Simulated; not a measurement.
A set of 12 reactions (ligand exchange), with CCSD(T)/CBS values in kJ/mol:

```tsv
reaction	ΔE
`[CH3][AlH][CH3]` + HCl → `[CH3][AlH][Cl]` + CH₄	-181.7
`CN([SiH2]O)[SiH2]Cl` + `CO[SiH](F)S` → `CO[SiH](F)S[SiH2]Cl` + `CN[SiH2]O`	-3.0
`S[SiH2][GaH2]` + `CCO` → `CC[O][GaH2]` + `[SiH3]S`	-48.4
`[GeH3]/[CH]=C\Br` + `OBF` → `FB[O][GeH3]` + `C=CBr`	-31.0
`FCSC[SiH3]` + `[NH2][GaH][OH]` → `[NH2][GaH][O][SiH3]` + `CSCF`	-111.1
`C[SiH](C)[AlH2]` + `Cl[SiH2][NH][GeH3]` → `C[SiH](C)[N]([GeH3])[SiH2]Cl` + `[AlH3]`	-80.0
`[OH][AlH][CH2]O[SiH2]F` + `OCF` → `[OH][AlH][O]CF` + `CO[SiH2]F`	-167.0
`O[SiH](O)C[SiH](O)F` + `N[SiH](O)Cl` → `O[SiH](O)N[SiH](O)Cl` + `C[SiH](O)F`	-50.7
`[SiH3][SiH2]BCl` + `[CH2]1[NH][AlH]1` → `[SiH3][SiH2][N]1[CH2][AlH]1` + `BCl`	-78.6
`CSBO[SiH3]` + `O[SiH](O)Br` → `O[SiH](Br)O[SiH3]` + `CSBO`	-15.9
`[F][Ge][O][SiH3]` + `[SiH3]N[SiH3]` → `[F][Ge][N]([SiH3])[SiH3]` + `O[SiH3]`	23.5
`O[SiH]([SiH3])[GeH3]` + `NC#CO` → `NC#C[O][GeH3]` + `O[SiH2][SiH3]`	-12.7
```

Isolated molecules relaxed with PBE0-D4/def2-TZVP; ΔE leaves out vibrations. CCSD(T)/CBS adds triple-zeta CCSD(T) − MP2 to the extrapolated MP2 energy (def2 sets, frozen cores). This one scheme is used for every species. DFT in def2-TZVPP. B3LYP here is the variant with VWN-RPA as its local correlation; programs differ in this. For Br, Ga, Ge outer-core shells are correlated without core-valence functions, which leaves a few kJ/mol of doubt a bond. Scalar relativity is left out up to krypton. One conformer a species, not always the lowest.

Give the mean, mean absolute and largest difference (level minus CCSD(T)/CBS, kJ/mol) for: PBE-D4, r2SCAN-D4, PBE0-D4, B3LYP-D4, ωB97X-V, ωB97M-V, B2PLYP, r2SCAN, PBE0, MP2/def2-TZVPP, SCS-MP2/def2-TZVPP, CCSD/def2-TZVPP, CCSD(T)/def2-TZVPP, HF/CBS(def2). (Best estimate.)

Computed: 
```json
{"level": "PBE-D4", "mean": "9.1", "mean absolute": "10.7", "largest": "22.0"}
{"level": "r2SCAN-D4", "mean": "1.2", "mean absolute": "3.0", "largest": "7.7"}
{"level": "PBE0-D4", "mean": "6.0", "mean absolute": "7.2", "largest": "15.0"}
{"level": "B3LYP-D4", "mean": "-0.5", "mean absolute": "2.0", "largest": "6.7"}
{"level": "ωB97X-V", "mean": "0.3", "mean absolute": "2.7", "largest": "8.4"}
{"level": "ωB97M-V", "mean": "0.2", "mean absolute": "2.2", "largest": "5.8"}
{"level": "B2PLYP", "mean": "-2.1", "mean absolute": "5.4", "largest": "9.9"}
{"level": "r2SCAN", "mean": "1.5", "mean absolute": "3.9", "largest": "12.6"}
{"level": "PBE0", "mean": "6.7", "mean absolute": "8.5", "largest": "28.9"}
{"level": "MP2/def2-TZVPP", "mean": "-4.4", "mean absolute": "4.6", "largest": "-11.1"}
{"level": "SCS-MP2/def2-TZVPP", "mean": "-5.8", "mean absolute": "7.0", "largest": "-16.5"}
{"level": "CCSD/def2-TZVPP", "mean": "-1.7", "mean absolute": "3.8", "largest": "-6.7"}
{"level": "CCSD(T)/def2-TZVPP", "mean": "-0.9", "mean absolute": "2.1", "largest": "-5.2"}
{"level": "HF/CBS(def2)", "mean": "-11.4", "mean absolute": "17.4", "largest": "-32.7"}
```

The largest T1 diagnostic in the set is 0.015, for `[CH2]1[NH][AlH]1` (customary mark 0.02).

CCSD(T)/CBS is a level of theory with its own doubt, and the functionals carry their triple-zeta basis error, so these figures describe this set and don't rank the functionals.

Wall-clock times of runs on species here (2 to 19 atoms): PBE-D4/def2-TZVPP single point (48 runs), 0.25 to 7 s each on 2 to 8 threads, plus one NVIDIA H100 GPU for 6 of the runs; B3LYP-D4/def2-TZVPP single point (48 runs), 0.25 to 9 s each on 2 to 8 threads, plus one NVIDIA H100 GPU for 6 of the runs; wB97X-V/def2-TZVPP single point (48 runs), 0.6 to 14 s each on 2 to 8 threads, plus one NVIDIA H100 GPU for 6 of the runs; B97M-V/def2-TZVPP single point (38 runs), 0.7 to 17 s each on 2 to 8 threads, plus one NVIDIA H100 GPU for one of the runs; PBE0-D4/def2-TZVP relaxation (48 runs), 0.65 s to 4.5 min each on 2 to 8 threads, plus one NVIDIA H100 GPU for 6 of the runs; PBE0-D4/def2-TZVP vibrational analysis (37 runs), 1.5 s to 3.6 min each on 2 to 8 threads. They ran on various AMD EPYC, Arm Neoverse and Intel Xeon processors (where recorded). Some hosts and some GPUs were shared with other jobs. The program was a development build.
